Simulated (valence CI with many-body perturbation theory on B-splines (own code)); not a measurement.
Rn³⁶⁺: one-electron terms

Method: configuration interaction combined with many-body perturbation theory (CI+MBPT): four valence electrons over a frozen Dirac-Fock core [Kr] 4d10, radial functions for each j: 8 s, 8 p, 9 d, 9 f, 6 g, 3 h, 2 i, with the one-electron correlation potential Σ1 (screened to all orders), the two-electron term Σ2, the three-electron term Σ3, Breit, model QED; selected single and double excitations, second order for the rest, scaled by the run's own slope (own B-spline code, finite nucleus).

The last digits are not significant, and no measured levels were compared; by estimate large intervals hold to a few tenths of a per cent, small ones and those within an open d or f shell to about a per cent. Core correlation moves these levels by up to 6600 cm⁻¹, and in measured spectra 5 to 20 % of such shifts remained as error; rates that hang on mixing are uncertain with them. Only levels of the ground parity were solved; by the run's estimate the other parity begins above the list, which can be wrong where configurations are misplaced.

These are the spectroscopic orbitals of the CI (the correlating ones are not listed), shaped by the core and the other valence electrons. h is the expectation value of the core's Dirac-Fock operator, without the valence repulsion; Σ1 is computed up to l = 3 at one energy for each symmetry, that of its lowest orbital but kept below the first core excitation, so for empty shells it is not the orbital's own correlation shift; Breit and QED include the response of the core.

```tsv
Orbital	h (hartree)	Σ1 (cm⁻¹)	Breit (cm⁻¹)	QED (cm⁻¹)	⟨r⟩ (bohr)
5s1/2	-50.487	-20943	7612	6029	0.6231
6s1/2	-31.977	-7049	3681	2942	0.9860
7s1/2	-22.142	-3499	2094	1704	1.424
5p1/2	-48.116	-19593	11448	435	0.6352
6p1/2	-30.755	-7085	5893	229	1.002
7p1/2	-21.418	-3559	3363	134	1.451
5p3/2	-45.475	-15691	6072	827	0.6750
6p3/2	-29.412	-6175	3213	441	1.050
7p3/2	-20.637	-3201	2099	260	1.508
5d3/2	-41.769	-15247	4467	-325	0.6902
6d3/2	-27.448	-6343	2468	-173	1.081
7d3/2	-19.469	-3375	1481	-102	1.555
5d5/2	-41.227	-14418	2840	-87.6	0.7005
6d5/2	-27.164	-6058	1555	-44.2	1.093
7d5/2	-19.301	-3234	950	-25.3	1.569
4f5/2	-62.61	-32214	2732	-1027	0.3413
5f5/2	-36.916	-14637	1312	-308	0.7031
4f7/2	-62.227	-31262	-171	-740	0.3448
5f7/2	-36.77	-14321	277	-209	0.7066
5g7/2	-33.118		-156	-102	0.6851
5g9/2	-33.086		-487	-70.8	0.6864
```

Among the shells of the start configuration 4f4, Σ1 is largest in size for 4f5/2, where it is 0.23 % of h.

Lowest root of each symmetry, sizes in configuration state functions:

| J | Parity | Roots | Reference | Variational | Second order | Change by selected CI (cm⁻¹) | Change by second order (cm⁻¹) |
| --- | --- | --- | --- | --- | --- | --- | --- |
| 0 | even | 3 | 14 | 8827 | 20671 | -10523 | -3 |
| 1 | even | 5 | 30 | 22363 | 10806 | -7122 | -4 |
| 2 | even | 10 | 52 | 24865 | 26144 | -8430 | -25 |
| 3 | even | 9 | 54 | 23460 | 38396 | -7473 | -69 |
| 4 | even | 12 | 59 | 24373 | 42243 | -6429 | -62 |
| 5 | even | 10 | 48 | 23585 | 40711 | -5713 | -55 |
| 6 | even | 8 | 39 | 23788 | 33843 | -5885 | -57 |
| 7 | even | 6 | 25 | 23388 | 24018 | -6118 | -45 |
| 8 | even | 6 | 18 | 24618 | 11986 | -6301 | -13 |
| 9 | even | 2 | 7 | 17717 | 8316 | -6208 | -8 |
| 10 | even | 2 | 3 | 13256 | 4150 | -6424 | -4 |

Timing: the calculation behind this needed 4.4 min of wall time on one thread of Intel Xeon at 2.3 GHz. The host was shared with other jobs, which can slow a run.
